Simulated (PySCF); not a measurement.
**ZnAt⁺: frontier orbitals**

RHF at R = 2.487 Å; PySCF, scalar-relativistic core potentials, basis sets Zn def2-SVP, At def2-SVP with ECP60. State: ¹Σ⁺ (singlet), closed shell. Only the outer orbitals are listed, counted within each symmetry, core potentials removing the inner ones.

| orbital | occ. | ε (eV) | on Zn (%) | main shells (%) |
| --- | --- | --- | --- | --- |
| 11σ | 2 | -16.82 | 42 | 54 At p, 37 Zn s |
| 6π | 2 | -14.63 | 3 | 96 At p |
| 6π | 2 | -14.63 | 3 | 96 At p |
| 12σ | 0 | -7.02 | 80 | 61 Zn s, 21 At p, 18 Zn p |
| 7π | 0 | -1.96 | 93 | 93 Zn p |
| 7π | 0 | -1.96 | 93 | 93 Zn p |

Q: Which are the highest filled and the lowest empty level, where do they sit, and how wide is the gap?

A: Highest filled 6π at -14.63 eV (in %: 96 At p); lowest empty 12σ at -7.02 eV (in %: 61 Zn s, 21 At p, 18 Zn p); the gap at RHF is 7.61 eV.

- bond order (Mayer): 1.26
- ⟨S²⟩: 0.000
- charge on Zn (Mulliken, basis-dependent): 0.97
- charge on Zn (Löwdin, basis-dependent): 0.96
- dipole moment (positive dipole points towards At; it is taken about the centre of mass and depends on that origin): -9.48 D
- polarisability along the bond: 77.7 bohr³
- polarisability across the bond: 32.9 bohr³

These are scalar-relativistic numbers at best; spin–orbit coupling would shift them, the dissociation energy most.
